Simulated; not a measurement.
`[NH2][GaH][SiH3]` + `CSC(C)F` → `[CH3][GaH][NH2]` + `CC(F)S[SiH3]`  (formal exchange of groups at a Ga–Si bond)

Isolated molecules relaxed with PBE0-D4/def2-TZVP; ΔE leaves out vibrations. CCSD(T)/CBS is the MP2 limit (def2-TZVPP, def2-QZVPP) plus CCSD(T) − MP2 in def2-TZVPP, frozen cores. Functionals use def2-TZVPP. B3LYP here is the variant with VWN-RPA as its local correlation; programs differ in this. For Ga outer-core shells are correlated without core-valence functions, which leaves a few kJ/mol of doubt a bond. Scalar relativity is left out up to krypton. One conformer a species, not always the lowest.

```csv
level,ΔE (eV)
B3LYP,-0.64
SCS-MP2/def2-TZVPP,-0.77
```

(1) What does CCSD(T)/CBS give? (Best estimate.)

Largest T1 diagnostic among the species: 0.015.

Results:

(1) The calculation gave: -0.73 eV. The listed levels differ from it by 0.09, -0.04 eV.

From PBE to PBE0 (25 % exact exchange), in def2-TZVPP and without D4, ΔE moves by −0.05 eV.

CCSD(T)/CBS has its own doubt, a few kJ/mol and more with outer-core shells, so smaller differences from it don't rank the levels.

Wall-clock times of runs on species here (9 to 12 atoms): PBE0-D4/def2-TZVPP single point (4 runs), 2.6 to 4.4 s each; CCSD(T)/def2-TZVPP single point (4 runs), 85 s to 4.6 min each. They ran on 2 to 4 threads of Arm Neoverse V1 or Arm Neoverse V2 (where recorded). Some hosts were shared, and the program was a development build.
